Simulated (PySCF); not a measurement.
Al(H)2(OH)(MeCN) (C2H6AlNO), SMILES CC#N.[OH][AlH2] (of its parts, which are bonded in the computed structure), neutral, multiplicity 1.

Geometry: PBE-D3(BJ)/def2-SVP. The structure was generated by enumeration; whether it is a known compound was not checked.

These are PBE-D3(BJ)/def2-SVP run with PySCF values and carry that method's errors.

Frequencies are harmonic and unscaled.

```json
[
 {"mode": "1", "ν (cm⁻¹)": "10", "IR (km/mol)": "0.3", "moving atoms (share of kinetic energy)": "H 94 %"},
 {"mode": "2", "ν (cm⁻¹)": "57", "IR (km/mol)": "1.7", "moving atoms (share of kinetic energy)": "O 35 %, N 25 %, C 21 %, H 15 %"},
 {"mode": "3", "ν (cm⁻¹)": "84", "IR (km/mol)": "2.5", "moving atoms (share of kinetic energy)": "N 46 %, H 27 %, C 22 %"},
 {"mode": "4", "ν (cm⁻¹)": "197", "IR (km/mol)": "9.5", "moving atoms (share of kinetic energy)": "O 33 %, N 28 %, C 23 %, Al 9 %"},
 {"mode": "5", "ν (cm⁻¹)": "251", "IR (km/mol)": "62.1", "moving atoms (share of kinetic energy)": "H 87 %"},
 {"mode": "6", "ν (cm⁻¹)": "292", "IR (km/mol)": "40.6", "moving atoms (share of kinetic energy)": "Al 52 %, C 23 %, H 14 %, N 9 %"},
 {"mode": "7", "ν (cm⁻¹)": "370", "IR (km/mol)": "5.6", "moving atoms (share of kinetic energy)": "C 51 %, H 33 %, N 14 %"},
 {"mode": "8", "ν (cm⁻¹)": "402", "IR (km/mol)": "4.3", "moving atoms (share of kinetic energy)": "C 46 %, N 33 %, H 18 %"},
 {"mode": "9", "ν (cm⁻¹)": "480", "IR (km/mol)": "89.4", "moving atoms (share of kinetic energy)": "H 79 %, Al 10 %"},
 {"mode": "10", "ν (cm⁻¹)": "528", "IR (km/mol)": "29.7", "moving atoms (share of kinetic energy)": "H 85 %, N 12 %"},
 {"mode": "11", "ν (cm⁻¹)": "666", "IR (km/mol)": "198.9", "moving atoms (share of kinetic energy)": "H 70 %, O 21 %, Al 9 %"},
 {"mode": "12", "ν (cm⁻¹)": "689", "IR (km/mol)": "398.0", "moving atoms (share of kinetic energy)": "H 90 %"},
 {"mode": "13", "ν (cm⁻¹)": "729", "IR (km/mol)": "71.2", "moving atoms (share of kinetic energy)": "H 76 %, O 22 %"},
 {"mode": "14", "ν (cm⁻¹)": "806", "IR (km/mol)": "173.6", "moving atoms (share of kinetic energy)": "Al 36 %, H 34 %, O 30 %"},
 {"mode": "15", "ν (cm⁻¹)": "965", "IR (km/mol)": "0.2", "moving atoms (share of kinetic energy)": "C 51 %, N 30 %, H 19 %"},
 {"mode": "16", "ν (cm⁻¹)": "992", "IR (km/mol)": "6.4", "moving atoms (share of kinetic energy)": "H 65 %, C 34 %"},
 {"mode": "17", "ν (cm⁻¹)": "993", "IR (km/mol)": "6.5", "moving atoms (share of kinetic energy)": "H 65 %, C 35 %"},
 {"mode": "18", "ν (cm⁻¹)": "1329", "IR (km/mol)": "2.7", "moving atoms (share of kinetic energy)": "H 76 %, C 24 %"},
 {"mode": "19", "ν (cm⁻¹)": "1379", "IR (km/mol)": "15.2", "moving atoms (share of kinetic energy)": "H 97 %"},
 {"mode": "20", "ν (cm⁻¹)": "1380", "IR (km/mol)": "15.1", "moving atoms (share of kinetic energy)": "H 97 %"},
 {"mode": "21", "ν (cm⁻¹)": "1808", "IR (km/mol)": "253.8", "moving atoms (share of kinetic energy)": "H 96 %"},
 {"mode": "22", "ν (cm⁻¹)": "1845", "IR (km/mol)": "161.2", "moving atoms (share of kinetic energy)": "H 97 %"},
 {"mode": "23", "ν (cm⁻¹)": "2344", "IR (km/mol)": "15.7", "moving atoms (share of kinetic energy)": "C 61 %, N 39 %"},
 {"mode": "24", "ν (cm⁻¹)": "2986", "IR (km/mol)": "0.5", "moving atoms (share of kinetic energy)": "H 97 %"},
 {"mode": "25", "ν (cm⁻¹)": "3086", "IR (km/mol)": "3.9", "moving atoms (share of kinetic energy)": "H 90 %, C 10 %"},
 {"mode": "26", "ν (cm⁻¹)": "3087", "IR (km/mol)": "4.2", "moving atoms (share of kinetic energy)": "H 90 %, C 10 %"},
 {"mode": "27", "ν (cm⁻¹)": "3806", "IR (km/mol)": "40.0", "moving atoms (share of kinetic energy)": "H 94 %"}
]
```
